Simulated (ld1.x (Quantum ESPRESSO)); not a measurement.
# Transferability test, TM semilocal potential for polonium

| Property | Result |
| --- | --- |
| Element | polonium (Po) |
| Generator | ld1.x (Quantum ESPRESSO) 7.5 |
| Type | norm-conserving Troullier–Martins (semilocal form) |
| Functional | PBE |
| Relativity | scalar-relativistic |
| Frozen core | [Xe] 4f14 |
| Valence charge | 16 |
| Reference configuration | 5d10 6s2 6p4 |
| Partial waves | 6p (bound): rc 1.90 bohr; 5d (bound): rc 1.10 bohr; 6s (bound): rc 1.45 bohr |
| Local potential | the s channel |
| Core correction | Bessel-smoothed model core inside 0.95 bohr |

Energies are relative to the spin-unpolarised reference configuration 5d10 6s2 6p4; without spin polarisation the order of configurations can differ from experiment.

(1) Give the all-electron excitation energy and the error of the potential for: 5d10 6s2 6p3; 5d10 6s2 6p2; 5d10 6s2 6p1; 5d10 6s1 6p5; 5d10 6s2 6p0; 5d10 6s2 6p3.5; 5d10 6s1 6p4.

Levels in the configuration 5d10 6s2 6p3:

```tsv
level	all-electron (eV)	pseudo (eV)
5d	-41.769	-41.704
6s	-24.982	-24.966
6p	-12.970	-12.965
```

Results:

(1)

```tsv
valence configuration	charge	ΔE all-electron (eV)	error AE − PS (meV)
5d10 6s2 6p3	+1	9.209	-2.1
5d10 6s2 6p2	+2	26.204	-3.3
5d10 6s2 6p1	+3	51.713	-9.6
5d10 6s1 6p5	0	11.456	-5.8
5d10 6s2 6p0	+4	86.311	-39
5d10 6s2 6p3.5	+0.5	3.686	-1.2
5d10 6s1 6p4	+1	21.364	+2.5
```

The calculation behind this took 1.7 s on one thread (processor not recorded).
